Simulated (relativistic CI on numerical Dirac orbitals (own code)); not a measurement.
Radial Dirac CI calculation of Th66+: levels, rates and radial parameters.

Command:

```sh
python run_levels.py task.json out
```

Input:

```
atom Th  Z=90  charge=66  electrons=24
nucleus A=232  rms_radius_fm=5.7848
hamiltonian dirac-coulomb  breit=on  qed=on  c_scale=1
orbitals kli  potential=per-configuration
slater_scale 1
correlation none
mixing on
configurations
  [Ar] 3d6
  [Ne] 3s2 3p5 3d7
  [Ne] 3s2 3p4 3d8
  [Ne] 3s 3p6 3d7
  [Ne] 3p6 3d8
  [Ne] 3s 3p5 3d8
  [Ar] 3d5 4s
  [Ar] 3d5 4p
  [Ne] 3s2 3p4 3d7 4s
  [Ar] 3d5 4d
  [Ne] 3s2 3p4 3d7 4p
  [Ne] 3s2 3p5 3d6 4s
  [Ar] 3d5 4f
  [Ne] 3s2 3p5 3d6 4p
  [Ar] 3d4 4s2
  [Ne] 3s 3p6 3d6 4s
  [Ne] 3p6 3d7 4s
  [Ar] 3d5 5s
  [Ar] 3d4 4s 4d
  [Ne] 3s2 3p5 3d5 4s2
end
```

Hardware: one thread of Neoverse-V1, on a shared host. Rates were computed among at most 500 levels.

**Question.** How large is the problem, and how long does it take?

**Answer.** 5890 determinants at the lowest M give 5890 levels; 141 SCF iterations in all; about 7.7 s of CPU and 0.28 GiB at the peak.
